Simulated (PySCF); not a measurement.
Mean harmonic wavenumber (cm⁻¹) of eight silicon and germanium compounds: PBE-D3(BJ) beside r2SCAN-D4, computed with PySCF for isolated molecules in the bases named; differences from unrounded values. The eight are the first of their class met in an unordered collection, after screening for sound electronic states; none was chosen by its value. Each level has its own optimised geometry.

```
molecule                                                     basis  r2SCAN-D4  PBE-D3(BJ)  difference
--------------------------------------------------------  --------  ---------  ----------  ----------
3-chloro-1H-silole (C4H5ClSi), SMILES C1[SiH2]C=C(Cl)C=1  def2-SVP       1176        1147         -30
CH₇NSi₃, SMILES [SiH3][Si@H]1N=C[SiH2]1                   def2-SVP       1030        1000         -30
C₂H₇NOSi₂, SMILES N1=C(C)[SiH2]O[SiH2]1                   def2-SVP       1167        1134         -34
C4H11FSi, SMILES C(C)C[C@H]([SiH3])F                      def2-SVP       1353        1319         -35
GeH₂ClBr, SMILES [Cl][GeH2][Br]                           def2-SVP        892         857         -34
C2H9ClSi3, SMILES [Si@@H]1([Si@H]([SiH2]C1)Cl)C           def2-SVP       1124        1095         -29
FGeH7Si2, SMILES F[SiH2][SiH2][GeH3]                      def2-SVP        980         949         -30
C4H11NSi, SMILES [SiH3]/C(=N/CC)C                         def2-SVP       1348        1312         -36
```

PBE-D3(BJ) lies below r2SCAN-D4 in 8 and above it in 0 of the eight; the mean signed difference is -32 and the largest -36 cm⁻¹.
